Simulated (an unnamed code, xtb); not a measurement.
One start, two levels: [ZrCl3(OH)]+, start shape: seesaw, trans Cl/O.

```xyz
6

Zr     0.1727    -0.4354    -0.2252
Cl    -1.6291    -0.9303     1.0526
Cl     0.0532     1.2309    -1.7547
Cl    -0.5268    -1.9181    -1.7858
O      0.7357     0.7580     1.0310
H      1.1942     1.2950     1.6822
```
Charge +1, spin multiplicity 2.

With GFN2-xTB in xtb the first stationary point (minimum) lies 9.92 kcal/mol below the start; the intended bonds are there, in a shape that is distorted tetrahedral, with O on the threefold axis and the three Cl bent away from it; point group C3v.

Q: What does B3LYP (VWN5)/def2-TZVP with def2 ECPs, unrestricted as run in the unnamed code give from the same start?

A: The same connectivity: the first stationary point (minimum) lies 38.5 kcal/mol below the start; the intended bonds are there, in a shape that is four-coordinate with largest angles of 117° and 117°; point group Cs.
Bond lengths (Å): Zr1–Cl2 2.299, Zr1–Cl3 2.447, Zr1–Cl4 2.447, Zr1–O5 1.862, O5–H6 0.965; angles (°): Cl2–Zr1–Cl3 117.0, Cl2–Zr1–Cl4 117.0, Cl2–Zr1–O5 114.5, Cl3–Zr1–Cl4 70.2, Cl3–Zr1–O5 115.5, Cl4–Zr1–O5 115.5, Zr1–O5–H6 173.0. Spin–orbit coupling is left out, which matters for heavy atoms. The multiplicity was held at 2; other spin states were not compared, and one may lie lower.
GFN2-xTB: This xTB method has no spin polarisation; the multiplicity only sets the occupations.
B3LYP (VWN5): <S²> = 0.76. Bonds are judged by distance (1.2 times the sum of covalent radii, 1.32 for bridging hydrogen, 1.5 where pieces are held stiffly; atoms across a flat four-ring of two O, N, S or halogen bridges, and doubly bridged s-block atoms, are not joined).
